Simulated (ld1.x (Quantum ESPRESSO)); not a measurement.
## An all-electron radial function and its pseudo partner (Pu (Z = 94))

Columns: radius, all-electron u(r) and pseudo u(r) of the 7s shell (level -14.46 eV) of plutonium in the configuration [Xe] 4f14 5d10 6s2 5f6 6p6 6d0 7s0 7p0; PBEsol, scalar-relativistic, TM scheme, ld1.x (Quantum ESPRESSO) 7.5.

```csv
r (bohr),all-electron,pseudo
0.266,-0.1353,0.0294
0.532,0.2090,0.0610
0.798,-0.1019,0.0973
1.064,-0.3221,0.1408
1.330,-0.2664,0.1941
1.596,-0.0681,0.2587
1.862,0.1574,0.3345
2.128,0.3519,0.4174
2.394,0.4944,0.4992
2.660,0.5839,0.5684
2.926,0.6279,0.6141
3.192,0.6367,0.6301
3.458,0.6199,0.6182
3.724,0.5857,0.5856
3.990,0.5406,0.5406
4.256,0.4895,0.4895
4.522,0.4362,0.4362
4.788,0.3835,0.3835
5.054,0.3333,0.3333
5.320,0.2869,0.2869
5.586,0.2448,0.2448
5.852,0.2073,0.2073
6.118,0.1745,0.1745
6.384,0.1460,0.1460
6.650,0.1215,0.1215
6.916,0.1007,0.1007
```

Problem. How many radial nodes do the two functions have?

Solution. The all-electron 7s function has n − l − 1 = 6 (the table is too coarse to show those close to the nucleus); the pseudo-wave has 0, since the states of the same l below it are removed with the core.

Problem. At about which radius was the pseudo-wave matched?

Solution. 4.06 bohr. The columns agree to 0.0005 from 3.72 bohr on; several derivatives are matched, so the curves merge somewhat inside the radius.

Problem. Is the pseudo-wave norm-conserving?

Solution. Yes: the TM scheme keeps the norm inside the radius equal to the all-electron one, which fixes the energy derivative of the logarithmic derivative at the level.

The run behind this needed 2.7 s of wall time on one thread (processor not recorded).
